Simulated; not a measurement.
Consider the ligand exchange at a Zn–C bond: `[SiH3]O[CH2][ZnH]` + `C[SiH2]N` → `C[SiH2][NH][ZnH]` + `CO[SiH3]`.

Gas-phase electronic energies from the program, PBE0-D4/def2-TZVP geometries. CCSD(T)/CBS adds triple-zeta CCSD(T) − MP2 to the extrapolated MP2 energy (def2 sets, frozen cores). DFT in def2-TZVPP. B3LYP here is the variant with VWN-RPA as its local correlation; programs differ in this. Scalar relativity is left out up to krypton. Each species was taken in one conformer, which may not be the lowest.

```csv
level,ΔE (kJ/mol)
LDA (SPW92),-69.5
B3LYP-D4,-73.0
ωB97M-V,-71.2
BLYP,-66.0
PBE0,-69.6
BHLYP,-75.1
LC-ωPBE,-72.1
CCSD(T)/def2-SVP,-83.0
```

Task: What does CCSD(T)/CBS give? (Estimate.)

Result: The calculation gave: -77.3 kJ/mol. The listed levels differ from it by 7.8, 4.3, 6.1, 11.3, 7.7, 2.2, 5.2, -5.7 kJ/mol.

Largest T1 diagnostic among the species: 0.014.

Leaving LDA and LC-ωPBE aside and taking each functional with its dispersion term where it has one, the values, not all of them listed here, spread over 10.6 kJ/mol, from BHLYP-D4 to PBE-D4. LDA lies −3.8 kJ/mol from PBE without D4. The D4 term adds −3.3 kJ/mol with B3LYP and −1.8 kJ/mol with PBE0; it sums over pairs of atoms, weighted by their polarisabilities, and B3LYP, whose exchange is more repulsive, gets the larger term. At CCSD(T), def2-SVP lies −5.7 kJ/mol from the extrapolated value and def2-TZVPP −0.7 kJ/mol.

Wall-clock times of runs on species here (9 to 11 atoms): CCSD(T)/def2-SVP single point (2 runs), 1.6 to 2 s each on 2 threads; PBE0-D4/def2-TZVP vibrational analysis (4 runs), 80 s to 2.6 min each on 2 to 4 threads. The processor was Intel Xeon Platinum 8488C (where recorded). Some hosts were shared with other jobs. The program was a development build.
